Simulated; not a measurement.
A nudged elastic band was laid between two geometries of CH$_{6}$AlBO (10 atoms, charge 0, multiplicity 1).

Computed with an electronic-structure code, RKS B3LYP/STO-3G.

```yaml
movable_images: 9
climbing_image: yes
spring: 5.0 eV/Å²
optimiser: quadratic models (default)
start_path: through a guess of the saddle point
force_threshold: 0.05 eV/Å
iteration_limit: 60
end_points: relaxed
```

Image 0:

```xyz
10
Properties=species:S:1:pos:R:3
B -0.975 1.667 -0.323
O -0.034 1.048 0.409
C -0.105 -0.428 0.608
Al 1.348 -1.380 -0.261
H -1.878 1.090 -0.812
H -0.846 2.827 -0.454
H -1.097 -0.801 0.278
H -0.075 -0.579 1.708
H 2.240 -0.663 -1.227
H 1.504 -2.833 0.077
```

Image 10:

```xyz
10
Properties=species:S:1:pos:R:3
B -0.703 1.291 -0.523
O -0.897 0.848 0.723
C -0.145 -0.411 1.076
Al 0.893 -0.955 -0.496
H 0.033 0.689 -1.272
H -1.237 2.260 -0.908
H -0.924 -1.125 1.414
H 0.443 -0.150 1.980
H 2.325 -0.521 -0.577
H 0.295 -1.977 -1.413
```

Question: What changes between the two ends?

Answer: No bond is made or broken. The dihedral B1–O2–C3–Al4 goes from 113 to 0°.

Question: Give the energies along the band, and the barrier.

Answer: The run converged. The highest image is number 3 of 0 to 10, 0.018 eV above the first end and 0.185 eV above the last; the last end lies 0.167 eV below the first. A vibrational analysis at the climbing image gives one clearly imaginary mode, 69i cm⁻¹: a first-order saddle point. Limits of this set-up: minimal basis.

```tsv
image	path coordinate (Å)	energy (eV)	dihedral B1–O2–C3–Al4 (°)
0	0.00	0.000	113
1	0.42	0.005	99
2	0.85	0.014	85
3	1.27	0.018	70
4	1.70	0.013	58
5	2.12	0.001	47
6	2.54	-0.023	37
7	2.97	-0.066	29
8	3.39	-0.122	21
9	3.81	-0.158	11
10	4.24	-0.167	0
```

Question: What is the geometry of the highest image?

Answer: 
```xyz
10
Properties=species:S:1:pos:R:3
B -0.854 1.546 -0.423
O -0.257 1.070 0.684
C -0.106 -0.411 0.836
Al 1.167 -1.247 -0.366
H -1.252 0.845 -1.281
H -0.958 2.713 -0.493
H -1.109 -0.875 0.739
H 0.184 -0.557 1.898
H 1.898 -0.409 -1.370
H 1.370 -2.726 -0.220
```

Time of the run: 4.1 min on 1 thread of Arm Neoverse V1, on a shared host, peak memory 0.09 GiB.
